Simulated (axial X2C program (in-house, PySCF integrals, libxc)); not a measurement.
Excited states of RgO⁻ by EOM-EE-CCSD

Computed with an axial X2C code built on PySCF integrals: two-component X2C with atomic mean-field Coulomb and Gaunt terms, Gaussian nuclei, basis Rg dyall-acv3z, O dyall-av3z with contracted cores.

R = 1.853 Å (near the PBE0 minimum at charge -1 of the determinant lowest at the starting distance; the state shown can have its own minimum elsewhere).

Vertical excitation energies from the closed-shell determinant state of RgO⁻:

```tsv
Ω	excitation (eV)	cm⁻¹	hole of the leading pair	particle of the leading pair	weight of the pair (for Ω = 0 its time-reversed partner can hold as much again)	singles weight
2	0.971	7835	43% Rg dπ, 40% O pπ	28% Rg dσ, 26% Rg pσ, 12% O pσ	0.93	0.94
1	0.997	8042	42% O pπ, 41% Rg dπ	27% Rg dσ, 26% Rg pσ, 12% Rg dπ	0.88	0.94
0⁻	1.694	13660	41% O pπ, 22% Rg dπ, 14% Rg pπ	28% Rg dσ, 26% Rg pσ, 12% O pσ	0.47	0.94
1	2.026	16340	44% O pπ, 19% Rg dπ, 14% Rg pπ	27% Rg pσ, 26% Rg dσ, 12% Rg dπ	0.87	0.94
0⁺	2.124	17131	38% O pπ, 24% Rg dπ, 14% Rg pπ	28% Rg dσ, 27% Rg pσ, 13% O pσ	0.45	0.93
1	2.431	19611	47% O pπ, 36% Rg dπ	95% Rg pπ	0.92	0.92
2	2.440	19681	47% O pπ, 36% Rg dπ	97% Rg pπ	0.92	0.92
0⁻	2.454	19791	47% O pπ, 35% Rg dπ	99% Rg pπ	0.46	0.92
3	2.455	19798	47% O pπ, 35% Rg dπ	99% Rg pπ	0.92	0.92
0⁺	2.482	20015	47% O pπ, 36% Rg dπ	99% Rg pπ	0.45	0.92
2	2.483	20023	48% O pπ, 35% Rg dπ	99% Rg pσ	0.92	0.92
1	2.486	20054	48% O pπ, 35% Rg dπ	97% Rg pσ	0.92	0.92
```

This point took 2 min on 1 thread of Arm Neoverse V1, with other jobs on the host.

Reference electrons by ω block (each with its −ω partner): 1/2: 32, 3/2: 18, 5/2: 8, 7/2: 2. 18 electrons of RgO⁻ correlated (inner shells frozen), 88 natural virtual spinors (a truncated set); levels can be off by some tenths of an eV. Roots sought by Ω: (0: 5, 1: 4, 2: 3, 3: 1); the list ends where they run out and leaves out roots under 60 % singles weight. The solver can skip a root, and states that need a further excitation, which the method places far too high, are missing though they may lie low or lowest. T1 of the reference 0.032 (Lee–Taylor). The highest Hartree–Fock level of the anion lies at -3.42 eV; relaxation, partly offset by correlation, puts the detachment threshold some tenths of an eV to over one eV lower in magnitude, and states above it are held by the basis set and are not bound. Number of frozen shells: Rg 6 s, 5 p, 3 d, 2 f; O 1 s. Large amplitudes in the reference (orbital relaxation or multireference character) lower the reliability.
